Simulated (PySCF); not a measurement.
Species: C₄H₁₀GeS.
Bonds: C1–S2, S2–Ge3, Ge3–C4, C4–C5, C5–C6, C4–C6. Hydrogens: H7, H8, H9 on C1; H10, H11 on Ge3; H12 on C4; H13, H14 on C5; H15, H16 on C6.

Method: PBE0-D3(BJ)/def2-SVP geometry optimisation, gas phase (PySCF 2.14.0).

(1) List the bond lengths, angles and torsions at this level.

Answers

(1) 
```
               bond  length (Å)   order
              C1–S2       1.821  single
             S2–Ge3       2.223  single
             Ge3–C4       1.936  single
       C4–C5, C4–C6       1.508  single
              C5–C6       1.494  single
C1–H7, C1–H8, C1–H9       1.099  single
            Ge3–H10       1.538  single
            Ge3–H11       1.547  single
             C4–H12       1.095  single
     C5–H13, C6–H15       1.093  single
     C5–H14, C6–H16       1.095  single
```

Bonds in one row agree within 0.01 Å and their mean is given. Orders are formal, as drawn. A selection of angles:
```
      angle  degrees
   S2–C1–H7    106.8
   S2–C1–H8    111.6
   H7–C1–H8    108.8
   H7–C1–H9    108.4
  C1–S2–Ge3     99.4
  S2–Ge3–C4    110.8
 S2–Ge3–H10    105.3
 S2–Ge3–H11    110.2
 C4–Ge3–H10    112.7
 C4–Ge3–H11    107.2
H10–Ge3–H11    110.7
  Ge3–C4–C5    120.0
 Ge3–C4–H12    114.4
   C5–C4–C6     59.4
  C5–C4–H12    116.2
   C4–C5–C6     60.3
  C4–C5–H13    117.8
  C4–C5–H14    118.5
  C6–C5–H13    118.4
  C6–C5–H14    118.0
 H13–C5–H14    113.8
```

Torsions: C1–S2–Ge3–C4 -57° (synclinal); S2–Ge3–C4–C5 91° (anticlinal); Ge3–C4–C5–C6 109° (anticlinal); Ge3–C4–C6–C5 -109° (anticlinal). The mirror-image conformer, all signs reversed, is as good.

Ge3 (germanium bonded to C, S and 2 H) is distorted tetrahedral (angles from 105.3° to 112.7°). S2 (sulfur bonded to C and Ge) is bent (angle 99.4°). The 3-membered ring C4–C5–C6 has internal angles of 59.4° to 60.3°.

Point group: C1 (no symmetry element, even within 0.4 Å). Not checked by PBE0-D3(BJ)/def2-SVP frequencies. The numbers are those of one conformer.

Cost: the PBE0-D3(BJ)/def2-SVP geometry optimisation behind this (16 atoms in its input) took 84 s of wall time on one thread of Arm Neoverse N1, with a peak memory of 0.72 GiB. The host was shared with other jobs, which can slow a run.
